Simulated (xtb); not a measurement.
C₆H₁₈NSi (SMILES CC(C)[NH+]([SiH3])C(C)C), charge +1, singlet, geometry from GFN2-xTB; GFN2-xTB with ALPB(water) (xtb 6.7.1).

This input is right and runs as meant.

Here is a job for xtb.
```
$ xtb mol.xyz --gfn 2 --chrg 1 --uhf 0 --alpb water --json

# file mol.xyz
26

C     -2.44158447    -0.47259998    -0.84144908
C     -1.38377505     0.42128854    -0.20783463
C     -1.73863077     0.73716648     1.23735969
N     -0.03310401    -0.22980527    -0.36168150
Si     0.45371572    -1.41503465     1.02917220
C      1.01927492     0.72867460    -0.84438929
C      2.24028155    -0.02599562    -1.35083361
C      1.41401906     1.74508257     0.21320984
H     -2.51594642    -1.42669558    -0.32556153
H     -2.22926365    -0.65454190    -1.89371515
H     -3.41231782     0.01209833    -0.78351925
H     -1.34826911     1.36166465    -0.76867485
H     -0.96095528     1.30642068     1.73599187
H     -1.94130553    -0.16588165     1.80803622
H     -2.64395264     1.33976029     1.24706630
H     -0.15384152    -0.86414291    -1.15599135
H      0.78441183    -0.58117691     2.16992428
H      1.55508762    -2.16694785     0.44665064
H     -0.74176644    -2.23455858     1.16638405
H      0.57543820     1.26319539    -1.69410042
H      2.83759342    -0.41669568    -0.53146549
H      2.86826675     0.65667093    -1.91753761
H      1.96260827    -0.84267222    -2.01428777
H      2.15213112     2.41998132    -0.21254861
H      0.56953383     2.34730385     0.53387949
H      1.86474402     1.26364066     1.07645148
```

It converges to -26.37895 Eh.

Edit:
```diff
-$ xtb mol.xyz --gfn 2 --chrg 1 --uhf 0 --alpb water --json
+$ xtb mol.xyz --gfn 2 --chrg 1 --uhf 1 --alpb water --json
```

Q: What happens when this is run?

A: --uhf was given the multiplicity, not the number of unpaired electrons. The program accepts it and gives the same energy as the correct input, -26.37895 Eh, so here the slip does no harm.

Edit:
```diff
-$ xtb mol.xyz --gfn 2 --chrg 1 --uhf 0 --alpb water --json
+$ xtb mol.xyz --gfn 2 --chrg 1 --uhf 0 --alpb water --optimise --json
```

Q: What happens when this is run?

A: An option is misspelt. The program ignores the option; the run is otherwise unchanged.

Edit:
```diff
-C     -2.44158447    -0.47259998    -0.84144908
-C     -1.38377505     0.42128854    -0.20783463
-C     -1.73863077     0.73716648     1.23735969
-N     -0.03310401    -0.22980527    -0.36168150
-Si     0.45371572    -1.41503465     1.02917220
-C      1.01927492     0.72867460    -0.84438929
-C      2.24028155    -0.02599562    -1.35083361
-C      1.41401906     1.74508257     0.21320984
-H     -2.51594642    -1.42669558    -0.32556153
-H     -2.22926365    -0.65454190    -1.89371515
-H     -3.41231782     0.01209833    -0.78351925
-H     -1.34826911     1.36166465    -0.76867485
-H     -0.96095528     1.30642068     1.73599187
-H     -1.94130553    -0.16588165     1.80803622
-H     -2.64395264     1.33976029     1.24706630
-H     -0.15384152    -0.86414291    -1.15599135
-H      0.78441183    -0.58117691     2.16992428
-H      1.55508762    -2.16694785     0.44665064
-H     -0.74176644    -2.23455858     1.16638405
-H      0.57543820     1.26319539    -1.69410042
-H      2.83759342    -0.41669568    -0.53146549
-H      2.86826675     0.65667093    -1.91753761
-H      1.96260827    -0.84267222    -2.01428777
-H      2.15213112     2.41998132    -0.21254861
-H      0.56953383     2.34730385     0.53387949
-H      1.86474402     1.26364066     1.07645148
+C    -4.61392596   -0.89308453   -1.59010831
+C    -2.61495586    0.79611996   -0.39275053
+C    -3.28553599    1.39304276    2.33827093
+N    -0.06255751   -0.43426902   -0.68347898
+Si    0.85739845   -2.67402795    1.94485359
+C     1.92615044    1.37699543   -1.59566450
+C     4.23351857   -0.04912460   -2.55270556
+C     2.67210876    3.29772812    0.40290820
+H    -4.75444968   -2.69606391   -0.61522213
+H    -4.21269776   -1.23690493   -3.57860299
+H    -6.44834613    0.02286253   -1.48063680
+H    -2.54785936    2.57317326   -1.45258495
+H    -1.81594230    2.46877729    3.28054919
+H    -3.66853578   -0.31347089    3.41669328
+H    -4.99634638    2.53178002    2.35661377
+H    -0.29071834   -1.63299343   -2.18450705
+H     1.48232353   -1.09826519    4.10056260
+H     2.93868970   -4.09493796    0.84404738
+H    -1.40173542   -4.22270373    2.20414641
+H     1.08742060    2.38709333   -3.20138582
+H     5.36227442   -0.78744071   -1.00432422
+H     5.42023861    1.24092821   -3.62362092
+H     3.70879212   -1.59241971   -3.80645222
+H     4.06693840    4.57310192   -0.40165866
+H     1.07626296    4.43576141    1.00888602
+H     3.52385549    2.38793477    2.03419848
```

Q: Predict the outcome of the edited job.

A: Coordinates in bohr were typed where the program reads ångström. The run doesn't converge: `-1- scf: Self consistent charge iterator did not converge`.

Edit:
```diff
-$ xtb mol.xyz --gfn 2 --chrg 1 --uhf 0 --alpb water --json
+$ xtb mol.xyz --gfn 2 --chrg 1 --uhf 0 --alpb css2 --json
```

Q: What happens when this is run?

A: The solvent name is misspelt. The program stops before any SCF cycle: `-1- solv_model_loadInternalParam: solvent: 'css2' is not parametrized`.
